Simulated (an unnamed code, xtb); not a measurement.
One start, two levels: CH4Cl2Si2, drawn as ClC1(Cl)[SiH2][SiH2]1.

```xyz
9

Cl    -1.6061     0.8150     1.5521
Cl    -1.9850    -1.0265    -0.8120
Si     0.7260    -0.8741     0.5645
Si     0.3418     0.9363    -0.7841
C     -0.8779    -0.0518     0.1810
H      0.9765    -2.1134    -0.1862
H      1.3053    -0.5139     1.8671
H      0.7242     2.2140    -0.1646
H      0.3953     0.6145    -2.2180
```
Charge 0, spin multiplicity 1.

With GFN2-xTB as run in xtb 6.7.1 the first stationary point (minimum) lies 53.5 kJ/mol below the start; the intended bonds are there; point group C2v.

**Question.** What does PBE0/def2-TZVP, restricted as run in the unnamed code give from the same start?

**Answer.** The same connectivity: the first stationary point (minimum) lies 31.51 kJ/mol below the start; the intended bonds are there; point group C2v.
Bond lengths (Å): Cl1–C5 1.766, Cl2–C5 1.766, Si3–Si4 2.270, Si3–C5 1.917, Si3–H6 1.480, Si3–H7 1.480, Si4–C5 1.917, Si4–H8 1.480, Si4–H9 1.480; angles (°): Si4–Si3–C5 53.7, Si4–Si3–H6 121.5, Si4–Si3–H7 121.5, C5–Si3–H6 115.1, C5–Si3–H7 115.1, H6–Si3–H7 114.5, Si3–Si4–C5 53.7, Si3–Si4–H8 121.5, Si3–Si4–H9 121.5, C5–Si4–H8 115.1, C5–Si4–H9 115.1, H8–Si4–H9 114.5, Cl1–C5–Cl2 113.5, Cl1–C5–Si3 116.2 (the first ones only). PBE0: Another start of this set ends 316.2 kJ/mol lower at this level ([SiH2]=C[SiH](Cl)Cl; Cs). Bonds are judged by distance (1.2 times the sum of covalent radii, 1.32 for bridging hydrogen, 1.5 where pieces are held stiffly; atoms across a flat four-ring of two O, N, S or halogen bridges, and doubly bridged s-block atoms, are not joined).
